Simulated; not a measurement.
Species: I4+. Configuration: [Kr] 4d10 5s2 5p1. Method: scalar-relativistic Kohn-Sham, r2SCAN, spin-polarised, spherical densities, finite nucleus; open shells are filled with parallel spins first (spin-orbit coupling, left out, can overturn this in heavy ions); meta-GGA in the generalised Kohn-Sham scheme; Fermi nuclear charge, rms radius 4.75 fm; computed with a radial shooting solver on a logarithmic mesh with Libxc functionals.

Local quantities along the radius. ELF = 1/(1 + alpha^2) is the electron localisation function; alpha = (tau - tau_W)/tau_unif compares the Pauli kinetic energy density with that of the uniform gas (summed over spins). tau is taken from the large components.

r (bohr)	ELF	alpha
0.001681	0.999	0.02404
0.001941	0.999	0.02460
0.002241	0.999	0.02540
0.002589	0.999	0.02647
0.00299	0.999	0.02788
0.003453	0.999	0.02971
0.003987	0.999	0.03207
0.004605	0.999	0.03513
0.005318	0.998	0.03911
0.006142	0.998	0.04434
0.007093	0.997	0.05133
0.008192	0.996	0.06080
0.009537	0.994	0.07479
0.01101	0.991	0.09377
0.01272	0.985	0.1214
0.01469	0.974	0.1627
0.01696	0.951	0.2260
0.01959	0.905	0.3245
0.02263	0.814	0.4773
0.02613	0.668	0.7049
0.03018	0.497	1.006
0.03485	0.367	1.312
0.04025	0.318	1.466
0.04648	0.351	1.361
0.05368	0.458	1.087
0.062	0.598	0.8195
0.0716	0.706	0.6446
0.08269	0.752	0.5737
0.0955	0.730	0.6089
0.1103	0.624	0.7764
0.1274	0.454	1.097
0.1471	0.332	1.417
0.1699	0.344	1.380
0.1962	0.487	1.027
0.2266	0.658	0.7212
0.2617	0.752	0.5739
0.3022	0.755	0.5704
0.349	0.632	0.7630
0.4031	0.353	1.355
0.4655	0.188	2.079
0.5376	0.285	1.585
0.6209	0.585	0.8421
0.717	0.750	0.5777
0.8281	0.764	0.5565
0.964	0.680	0.6862
1.113	0.519	0.9628
1.286	0.347	1.370
1.485	0.276	1.621
1.715	0.337	1.403
1.981	0.492	1.015
2.287	0.614	0.7922
2.642	0.604	0.8095
3.051	0.430	1.152
3.523	0.169	2.220
4.069	0.032	5.458
4.699	0.004	16.54
5.427	0.000	62.58

On this mesh the ELF has minima near r = 0.040, 0.15, 0.47, 1.5 bohr, which separate the shells, and maxima near 0.083 (0.75), 0.30 (0.75), 0.83 (0.76), 2.3 (0.61).

The calculation behind this took 0.33 s on one thread (processor not recorded).
